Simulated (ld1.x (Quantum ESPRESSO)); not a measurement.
protactinium (Pa), PAW: configuration errors across variants

```json
{
 "Element": "Pa (Z = 91)",
 "Generator": "ld1.x (Quantum ESPRESSO) 7.5",
 "Type": "PAW",
 "Functional": "PBE",
 "Relativity": "scalar-relativistic",
 "Frozen core": "[Xe] 4f14 5d10",
 "Valence charge": "13",
 "Reference configuration": "5f1.5 6s2 6p6 6d1.5 7s2 7p0",
 "Partial waves": "6s (bound): rcut 1.90, rcutus 1.95 bohr; 7s (bound): rcut 1.90, rcutus 1.95 bohr; 6p (bound): rcut 2.65, rcutus 3.40 bohr; 7p (bound, empty): rcut 2.65, rcutus 3.40 bohr; 6d (bound): rcut 2.35, rcutus 2.55 bohr; 6d channel at 0.9 Ry: rcut 2.35, rcutus 2.55 bohr; 5f (bound): rcut 1.70, rcutus 1.90 bohr; 5f channel at 0.1 Ry: rcut 1.70, rcutus 1.90 bohr",
 "Local potential": "all-electron potential smoothed inside 2.75 bohr (lloc = -2)",
 "Core correction": "Bessel-smoothed model core inside 1.45 bohr",
 "Augmentation charge": "BESSEL, radius 1.65 bohr"
}
```

All-electron excitation energies from the reference (eV): (1) 5f2 6s2 6p6 6d1 7s2 7p0 -0.254; (2) 5f2 6s2 6p6 6d1 7s1 7p0 6.335; (3) 5f2 6s2 6p6 6d1 7s0 7p0 18.160; (4) 5f1 6s2 6p6 6d2 7s2 7p0 0.765.

The overlap operator is not positive definite (basis up to 400 Ry) in “base”, “waves 6d (bound): rcut 2.35, rcutus 2.54 bohr; 6d channel at 0.9 Ry: rcut 2.35, rcutus 2.54 bohr”, “waves 6d (bound): rcut 2.35, rcutus 2.90 bohr; 6d channel at 0.9 Ry: rcut 2.35, rcutus 2.90 bohr”. Such files are unfit for use, however small their errors in these radial tests.

1 further variants failed, have other tests or too few solved ones, and are left out.

Errors AE − PS in meV (a dash: test not solved or not reliable):

| change | (1) | (2) | (3) | (4) | bound ghosts |
| --- | --- | --- | --- | --- | --- |
| base | -4.5 | -16 | -27 | +94 | not determined (overlap not positive) |
| waves 6d (bound): rcut 2.20, rcutus 2.34 bohr; 6d channel at 0.9 Ry: rcut 2.20, rcutus 2.34 bohr | -6.5 | -17 | -28 | +83 | none |
| waves 6d (bound): rcut 2.35, rcutus 2.54 bohr; 6d channel at 0.9 Ry: rcut 2.35, rcutus 2.54 bohr | -4.5 | -16 | -27 | +94 | not determined (overlap not positive) |
| waves 6d (bound): rcut 2.35, rcutus 2.90 bohr; 6d channel at 0.9 Ry: rcut 2.35, rcutus 2.90 bohr | -6.3 | -17 | -28 | +87 | not determined (overlap not positive) |
| waves 6d (bound): rcut 2.35, rcutus 3.18 bohr; 6d channel at 0.9 Ry: rcut 2.35, rcutus 3.18 bohr | -9.3 | -19 | -29 | – | none |
| waves 6d (bound): rcut 2.35, rcutus 3.54 bohr; 6d channel at 0.9 Ry: rcut 2.35, rcutus 3.54 bohr | -14 | -22 | -31 | – | none |
| waves 6d (bound): rcut 2.35, rcutus 3.72 bohr; 6d channel at 0.9 Ry: rcut 2.35, rcutus 3.72 bohr | -17 | -24 | -27 | – | none |

**Question.** Give the same row for: waves 6d (bound): rcut 1.88, rcutus 2.00 bohr; 6d channel at 0.9 Ry: rcut 1.88, rcutus 2.00 bohr.

**Answer.** -8.9, -19, -29, +77; bound ghosts: none. Not counted: 5f3 6s2 6p6 6d0 7s2 7p0 (solver errors, printed error -978 eV).

Run times: 8 timed runs behind this needed 2.2 to 6.6 s of wall time each (median 2.8 s), on one thread (processor not recorded).
